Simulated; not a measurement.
Values are calculated unless marked as measured or tabulated.
Cf II, 97 electrons, occupied as [Rn] 5f9 7s1 7p1 (not the ground configuration). Code: a radial shooting solver on a logarithmic mesh with Libxc functionals. Model: Dirac Kohn-Sham, PBEsol, spin-unpolarised, spherical densities, point nucleus; open shells fill j = l - 1/2 first.

Normalised radial functions P(r) = r R(r) (large component), r in bohr:

r	5f5/2	7s1/2	7p1/2
0.001609	0.0000	0.0379	0.0077
0.002233	0.0000	0.0438	0.0103
0.003076	0.0000	0.0485	0.0139
0.004269	0.0000	0.0507	0.0191
0.005927	0.0000	0.0480	0.0261
0.008228	0.0001	0.0374	0.0352
0.01142	0.0004	0.0162	0.0458
0.01573	0.0011	-0.0149	0.0555
0.02183	0.0034	-0.0508	0.0597
0.03031	0.0099	-0.0740	0.0493
0.04208	0.0270	-0.0594	0.0159
0.05841	0.0680	0.0059	-0.0373
0.08044	0.1498	0.0850	-0.0790
0.1117	0.2899	0.0930	-0.0597
0.155	0.4559	-0.0251	0.0367
0.2152	0.5298	-0.1419	0.1133
0.2963	0.3530	-0.0521	0.0398
0.4114	-0.1296	0.1677	-0.1280
0.5711	-0.7003	0.1412	-0.1304
0.7927	-1.0067	-0.1740	0.0995
1.1	-0.9226	-0.3092	0.2656
1.515	-0.6327	-0.0173	0.1298
2.104	-0.3334	0.4357	-0.2225
2.92	-0.1349	0.6396	-0.5151
4.054	-0.0400	0.4989	-0.5534
5.628	-0.0074	0.2183	-0.3463
7.75	-0.0008	0.0514	-0.1269
10.76	0.0000	0.0050	-0.0226
14.94	0.0000	0.0002	-0.0016

5f5/2: eigenvalue -17.846 eV, 1 radial node at r = 0.382 bohr, <r> = 1.12 bohr, 90 % of the charge inside 1.79 bohr. 7s1/2: eigenvalue -11.442 eV, 6 radial nodes at r = 0.0136, 0.0571, 0.147, 0.320, 0.670, 1.53 bohr, <r> = 3.35 bohr, 90 % of the charge inside 4.82 bohr. 7p1/2: eigenvalue -7.458 eV, 5 radial nodes at r = 0.0468, 0.139, 0.320, 0.701, 1.73 bohr, <r> = 4.08 bohr, 90 % of the charge inside 5.90 bohr.

Cost: the calculation behind this took 0.24 s on one thread (processor not recorded).
